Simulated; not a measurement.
C32H20N4Ni⁺, that is Ni diphenylporphyrin with one electron fewer. The state is a doublet with charge 1. Geometry r2SCAN-D4/def2-SVP, that of the neutral singlet; atoms count from 1.

```xyz
57

C    -5.763   -3.158    4.106
C    -4.467   -3.118    4.631
C    -3.427   -2.550    3.890
C    -3.671   -2.014    2.616
C    -4.975   -2.059    2.096
C    -6.014   -2.628    2.837
C    -2.562   -1.406    1.826
C    -2.290   -0.050    1.969
C    -3.039    0.805    2.855
C    -2.500    2.050    2.736
C    -1.432    1.942    1.782
N    -1.301    0.653    1.309
C    -0.654    3.020    1.409
C     0.377    2.935    0.493
C     1.176    4.067    0.116
C     2.082    3.615   -0.794
C     1.824    2.208   -0.961
N     0.773    1.791   -0.167
C     2.563    1.406   -1.824
C     3.671    2.014   -2.616
C     3.425    2.547   -3.892
C     4.463    3.116   -4.634
C     5.759    3.160   -4.111
C     6.012    2.631   -2.841
C     4.975    2.062   -2.098
C     2.292    0.049   -1.967
C     3.041   -0.805   -2.852
C     2.503   -2.051   -2.732
C     1.434   -1.943   -1.778
N     1.303   -0.654   -1.306
C     0.656   -3.021   -1.406
C    -0.375   -2.935   -0.492
C    -1.176   -4.067   -0.116
C    -2.083   -3.615    0.794
C    -1.823   -2.208    0.962
N    -0.771   -1.791    0.169
H    -6.576   -3.603    4.686
H    -4.264   -3.532    5.623
H    -2.412   -2.516    4.297
H    -5.167   -1.642    1.102
H    -7.026   -2.656    2.421
H    -3.867    0.470    3.478
H    -2.784    2.974    3.239
H    -0.865    3.992    1.861
H     1.041    5.073    0.512
H     2.863    4.164   -1.317
H     2.409    2.510   -4.298
H     4.258    3.528   -5.627
H     6.571    3.606   -4.692
H     7.024    2.663   -2.426
H     5.169    1.647   -1.104
H     3.869   -0.471   -3.475
H     2.787   -2.975   -3.235
H     0.867   -3.992   -1.858
H    -1.041   -5.073   -0.512
H    -2.864   -4.164    1.316
Ni    0.001    0.000    0.001
```

Single mean-field runs in def2-SVP are fitted with def2-universal-jkfit. The charge 1 doublet is spin-contaminated (final ⟨S²⟩ up to 1.17, 0.75 for a pure state).

Problem. Estimate the Mulliken populations of the heavy atoms from the PBE0/def2-SVP orbitals of the program.

Solution. 
```json
{"atom": "C1", "charge (e)": "0.00", "spin (α − β)": "0.00", "d electrons": "–"}
{"atom": "C2", "charge (e)": "-0.01", "spin (α − β)": "0.01", "d electrons": "–"}
{"atom": "C3", "charge (e)": "0.03", "spin (α − β)": "0.00", "d electrons": "–"}
{"atom": "C4", "charge (e)": "-0.21", "spin (α − β)": "0.01", "d electrons": "–"}
{"atom": "C5", "charge (e)": "0.03", "spin (α − β)": "-0.01", "d electrons": "–"}
{"atom": "C6", "charge (e)": "-0.01", "spin (α − β)": "0.01", "d electrons": "–"}
{"atom": "C7", "charge (e)": "-0.07", "spin (α − β)": "-0.13", "d electrons": "–"}
{"atom": "C8", "charge (e)": "0.17", "spin (α − β)": "0.20", "d electrons": "–"}
{"atom": "C9", "charge (e)": "0.02", "spin (α − β)": "0.03", "d electrons": "–"}
{"atom": "C10", "charge (e)": "0.01", "spin (α − β)": "0.02", "d electrons": "–"}
{"atom": "C11", "charge (e)": "0.18", "spin (α − β)": "0.19", "d electrons": "–"}
{"atom": "N12", "charge (e)": "-0.39", "spin (α − β)": "-0.06", "d electrons": "–"}
{"atom": "C13", "charge (e)": "-0.08", "spin (α − β)": "-0.12", "d electrons": "–"}
{"atom": "C14", "charge (e)": "0.18", "spin (α − β)": "0.19", "d electrons": "–"}
{"atom": "C15", "charge (e)": "0.01", "spin (α − β)": "0.02", "d electrons": "–"}
{"atom": "C16", "charge (e)": "0.02", "spin (α − β)": "0.03", "d electrons": "–"}
{"atom": "C17", "charge (e)": "0.17", "spin (α − β)": "0.20", "d electrons": "–"}
{"atom": "N18", "charge (e)": "-0.39", "spin (α − β)": "-0.07", "d electrons": "–"}
{"atom": "C19", "charge (e)": "-0.07", "spin (α − β)": "-0.13", "d electrons": "–"}
{"atom": "C20", "charge (e)": "-0.21", "spin (α − β)": "0.01", "d electrons": "–"}
{"atom": "C21", "charge (e)": "0.03", "spin (α − β)": "0.00", "d electrons": "–"}
{"atom": "C22", "charge (e)": "-0.01", "spin (α − β)": "0.01", "d electrons": "–"}
{"atom": "C23", "charge (e)": "0.00", "spin (α − β)": "0.00", "d electrons": "–"}
{"atom": "C24", "charge (e)": "-0.01", "spin (α − β)": "0.01", "d electrons": "–"}
{"atom": "C25", "charge (e)": "0.03", "spin (α − β)": "-0.01", "d electrons": "–"}
{"atom": "C26", "charge (e)": "0.17", "spin (α − β)": "0.20", "d electrons": "–"}
{"atom": "C27", "charge (e)": "0.02", "spin (α − β)": "0.03", "d electrons": "–"}
{"atom": "C28", "charge (e)": "0.01", "spin (α − β)": "0.02", "d electrons": "–"}
{"atom": "C29", "charge (e)": "0.18", "spin (α − β)": "0.19", "d electrons": "–"}
{"atom": "N30", "charge (e)": "-0.39", "spin (α − β)": "-0.06", "d electrons": "–"}
{"atom": "C31", "charge (e)": "-0.08", "spin (α − β)": "-0.12", "d electrons": "–"}
{"atom": "C32", "charge (e)": "0.18", "spin (α − β)": "0.19", "d electrons": "–"}
{"atom": "C33", "charge (e)": "0.01", "spin (α − β)": "0.02", "d electrons": "–"}
{"atom": "C34", "charge (e)": "0.02", "spin (α − β)": "0.03", "d electrons": "–"}
{"atom": "C35", "charge (e)": "0.17", "spin (α − β)": "0.20", "d electrons": "–"}
{"atom": "N36", "charge (e)": "-0.39", "spin (α − β)": "-0.07", "d electrons": "–"}
{"atom": "Ni57", "charge (e)": "0.72", "spin (α − β)": "0.00", "d electrons": "8.35"}
```
Mulliken values depend strongly on the basis.

Problem. Where does the spin sit?

Solution. Summed by element: C 1.27, N -0.26, H -0.01, Ni 0.00, of 1 unpaired in all. Largest on single atoms: C8 0.20, C26 0.20, C17 0.20.

Problem. And the Mayer bond orders between heavy atoms (over 0.3, the first 40 of 46)?

Solution. N12–Ni57 0.57 (1.96 Å); N18–Ni57 0.57 (1.96 Å); N30–Ni57 0.57 (1.96 Å); N36–Ni57 0.57 (1.96 Å); C1–C2 1.39 (1.40 Å); C1–C6 1.39 (1.40 Å); C2–C3 1.38 (1.40 Å); C3–C4 1.39 (1.40 Å); C4–C5 1.39 (1.40 Å); C4–C7 1.00 (1.49 Å); C5–C6 1.38 (1.40 Å); C7–C8 1.35 (1.39 Å); C7–C35 1.35 (1.39 Å); C8–C9 1.13 (1.44 Å); C8–N12 1.23 (1.38 Å); C9–C10 1.59 (1.36 Å); C10–C11 1.09 (1.44 Å); C11–N12 1.23 (1.38 Å); C11–C13 1.34 (1.38 Å); C13–C14 1.34 (1.38 Å); C14–C15 1.09 (1.44 Å); C14–N18 1.23 (1.38 Å); C15–C16 1.59 (1.36 Å); C16–C17 1.13 (1.44 Å); C17–N18 1.23 (1.38 Å); C17–C19 1.35 (1.39 Å); C19–C20 1.00 (1.49 Å); C19–C26 1.35 (1.39 Å); C20–C21 1.39 (1.40 Å); C20–C25 1.39 (1.40 Å); C21–C22 1.38 (1.40 Å); C22–C23 1.39 (1.40 Å); C23–C24 1.39 (1.40 Å); C24–C25 1.38 (1.40 Å); C26–C27 1.13 (1.44 Å); C26–N30 1.23 (1.38 Å); C27–C28 1.59 (1.36 Å); C28–C29 1.09 (1.44 Å); C29–N30 1.23 (1.38 Å); C29–C31 1.34 (1.38 Å).
